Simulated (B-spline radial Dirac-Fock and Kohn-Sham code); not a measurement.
Level of theory: independent-particle rates on relativistic LDA orbitals of the hole state (multipoles up to L = 3, Coulomb Auger matrix elements, transition energies from Dirac-Fock); a radial B-spline solver. Free neutral atoms.

Q: Order these holes by fluorescence yield, smallest first.
A. Mo M5 (3d5/2)
B. Al L2 (2p1/2)
C. Np M4 (3d3/2)
D. Fr K (1s)
E. Hf M4 (3d3/2)

A: A (0.000234), B (0.000483), E (0.0125), C (0.0499), D (0.975).

Values without a named source are computed, but for edge energies of neutral atoms, which are taken from tables.
